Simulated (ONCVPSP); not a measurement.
**As: ONCV pseudisation with PBEsol, scalar-relativistic reference atom.**

ONCVPSP 4.0.1 input, shortened (lines: element, Z, core and valence counts, functional; n l f; lmax; l rc ep ncon nbas qcut; lloc lpopt rc5 dvloc0; l nproj debl; icmod fcfact rcfact), PBEsol, scalar-relativistic:

```
  As 33.00    5    3  -116133      upf
    1    0    2.00
    2    0    2.00
    2    1    6.00
    3    0    2.00
    3    1    6.00
    3    2   10.00
    4    0    2.00
    4    1    1.00
    2
    0    1.20    0.00    4    7    6.60
    1    1.60    0.00    4    8    4.20
    2    1.20    0.00    3    8   12.60
    0    5    1.20    0.00
    0    0    1.10
    1    3    0.90
    2    1    2.00
    0    0.00    0.00
```

All-electron outer shells of the reference configuration (PBEsol, scalar-relativistic, ld1.x):

```json
{"shell": "3s", "level (eV)": "-211.29", "outermost node (bohr)": "0.25", "outermost maximum (bohr)": "0.52"}
{"shell": "3p", "level (eV)": "-154.85", "outermost node (bohr)": "0.22", "outermost maximum (bohr)": "0.52"}
{"shell": "3d", "level (eV)": "-61.96", "outermost node (bohr)": "–", "outermost maximum (bohr)": "0.47"}
{"shell": "4s", "level (eV)": "-33.49", "outermost node (bohr)": "0.73", "outermost maximum (bohr)": "1.57"}
{"shell": "4p", "level (eV)": "-22.70", "outermost node (bohr)": "0.77", "outermost maximum (bohr)": "1.83"}
```

Problem. Is a potential produced?

Solution. No. ONCVPSP 4.0.1 stopped with "optimize: ERROR ps0norm > uunorm, code will stop": the continuity conditions at rc already need more norm inside rc than the all-electron wave has, so norm conservation cannot be met. It happened in the s channel.

The ONCVPSP run behind this lasted 0.15 s of wall time on one thread (processor not recorded).
